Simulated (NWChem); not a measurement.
System: CH₅F₂InO; SMILES of its parts CO.[F][InH][F]

NWChem input:

```
start job
memory heap 200 mb stack 900 mb global 1100 mb
geometry units angstroms
  In    -0.510554     0.250073     0.043845
  H     -2.024568     0.193256     0.697228
  F      0.950537     1.229790     0.898987
  F     -0.179180     0.069578    -1.887608
  C      1.983158    -1.749670     0.888424
  O      0.884007    -1.613022    -0.009662
  H      2.680541    -2.498173     0.503790
  H      1.576050    -2.086918     1.841252
  H      2.497052    -0.796841     1.038265
  H      1.227155    -1.336111    -0.873999
end
basis spherical
  * library def2-svp
end
ecp
  In library def2-ecp
end
dft
  xc pbe0
  iterations 150
end
driver
  maxiter 120
end
task dft optimize
```

NWChem printed, in part:

```
             Northwest Computational Chemistry Package (NWChem) 7.3.0
             --------------------------------------------------------

 C1  symmetry detected

                             Geometry "geometry" -> ""
                             -------------------------

 Output coordinates in angstroms (scale by  1.889725989 to convert to a.u.)

  No.       Tag          Charge          X              Y              Z
 ---- ---------------- ---------- -------------- -------------- --------------
    1 In                  49.0000     0.11513381    -0.61539649    -0.24314885
    2 H                    1.0000     0.39296121    -1.46300735    -1.63122077
    3 F                    9.0000     1.57605741     0.08389394     0.85348021
    4 F                    9.0000    -1.50487269    -0.86230173     0.84658259
    5 C                    6.0000     0.02690719     2.68301503    -0.03438392
    6 O                    8.0000    -0.78298203     1.53209732    -0.26423585
    7 H                    1.0000    -0.60839178     3.53176501     0.23125079
    8 H                    1.0000     0.54890793     2.89664187    -0.96671066
    9 H                    1.0000     0.76347460     2.50212683     0.75248988
   10 H                    1.0000    -1.27675814     1.33770289     0.54810931

 Effective nuclear repulsion energy (a.u.)     534.2595063344

                                Z-matrix (autoz)
                                --------

 Units are Angstrom for bonds and degrees for angles

[...]

      ----------------------
      Optimization converged
      ----------------------

  Step       Energy      Delta E   Gmax     Grms     Xrms     Xmax
  ---- ---------------- -------- -------- -------- -------- --------
@   18    -505.64159726 -1.5D-07  0.00005  0.00001  0.00054  0.00140
                                     ok       ok       ok       ok

                                Z-matrix (autoz)
                                --------

 Units are Angstrom for bonds and degrees for angles

      Type          Name      I     J     K     L     M      Value     Gradient
      ----------- --------  ----- ----- ----- ----- ----- ---------- ----------
    1 Stretch                  1     2                       1.69187   -0.00005
    2 Stretch                  1     3                       1.96781   -0.00003
    3 Stretch                  1     4                       2.00305    0.00003
    4 Stretch                  1     6                       2.29257    0.00003
    5 Stretch                  5     6                       1.42581   -0.00000
    6 Stretch                  5     7                       1.09999    0.00000
    7 Stretch                  5     8                       1.09780   -0.00000
    8 Stretch                  5     9                       1.10025   -0.00000
    9 Stretch                  6    10                       0.98233    0.00000
   10 Bend                     1     6     5               119.54679    0.00000
   11 Bend                     1     6    10                85.08809   -0.00000
   12 Bend                     2     1     3               126.91452    0.00000
   13 Bend                     2     1     4               124.39960    0.00001
   14 Bend                     2     1     6               118.95659   -0.00001
   15 Bend                     3     1     4               105.36051   -0.00001
   16 Bend                     3     1     6                90.86863    0.00000
   17 Bend                     4     1     6                72.41784   -0.00001
   18 Bend                     5     6    10               110.70000    0.00000
   19 Bend                     6     5     7               109.98410    0.00000
   20 Bend                     6     5     8               107.40296    0.00000
   21 Bend                     6     5     9               111.00113    0.00000
   22 Bend                     7     5     8               108.51926   -0.00000
   23 Bend                     7     5     9               110.80285   -0.00000
   24 Bend                     8     5     9               109.03020    0.00000
   25 Torsion                  1     6     5     7        -149.21228    0.00000
   26 Torsion                  1     6     5     8          92.87214    0.00000
   27 Torsion                  1     6     5     9         -26.22859   -0.00000
   28 Torsion                  2     1     6     5        -124.80863    0.00001
   29 Torsion                  2     1     6    10         124.14659    0.00000
   30 Torsion                  3     1     6     5           9.21098    0.00000
   31 Torsion                  3     1     6    10        -101.83379    0.00000
   32 Torsion                  4     1     6     5         115.05980   -0.00000
   33 Torsion                  4     1     6    10           4.01503   -0.00001
   34 Torsion                  7     5     6    10         -52.95581    0.00000
   35 Torsion                  8     5     6    10        -170.87139    0.00000
   36 Torsion                  9     5     6    10          70.02789   -0.00000

[...]
```

Level: PBE0/def2-SVP with def2 effective core potentials on In. Not confirmed as a minimum by frequencies. def2 effective core potentials on In; no spin-orbit coupling.
